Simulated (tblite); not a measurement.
**Question.** What does the GFN2-xTB structure of `Clc1oc[c]c1C(F)(F)F` [radical] look like in three dimensions? (Doublet state.)

**Answer.** 
```xyz
11
C5HClF3O angstrom
F     -2.0451   -1.5743    0.2095
C     -1.6557   -0.3049    0.0785
F     -2.1854    0.3747    1.1102
F     -2.2524    0.1743   -1.0264
C     -0.1744   -0.1746    0.0190
C      0.8070   -1.1831    0.0840
C      2.0243   -0.6133   -0.0080
O      1.8685    0.7313   -0.1301
C      0.5562    0.9869   -0.1127
Cl     0.0433    2.5907   -0.2474
H      3.0193   -1.0050   -0.0025
```

Orientation and origin are arbitrary. Atoms count from 1 in this order. The C–C distances run from 1.347 Å (C6–C7, aromatic) to 1.488 Å (C2–C5, drawn single), a spread of 0.141 Å. C9 (carbon bonded to C, Cl and O) is planar (angles 130.3°, 118.6° and 111.1°, sum 360.0°, 0.00 Å off the plane of its three neighbours). C7 (carbon bonded to C, O and H) is planar (angles 133.3°, 118.0° and 108.7°, sum 360.0°, 0.00 Å off the plane of its three neighbours). C5 (carbon bonded to 3 C) is planar (angles 129.0°, 127.2° and 103.8°, sum 360.0°, 0.00 Å off the plane of its three neighbours).

Bonds between heavy atoms (Å): F1–C2 1.334, C2–F3 1.344, C2–F4 1.344, C2–C5 1.488, C5–C6 1.409, C6–C7 1.347, C7–O8 1.359, O8–C9 1.337, C9–Cl10 1.689, C5–C9 1.378.

The geometry is computed with GFN2-xTB (gas phase). This method treats the open shell by occupation alone, without spin polarisation.

Point group: Cs (every atom within 0.08 Å of its image). Its GFN2-xTB frequencies are all real (lowest 17 cm⁻¹). 2 starts were optimised and ended at 0.00 and 0.34 kcal/mol (GFN2-xTB); the lowest of these is shown.

On one thread of an Arm Neoverse V1, no GPU, on a shared host, this took 0.16 s of wall time. These figures are those of the optimisation.
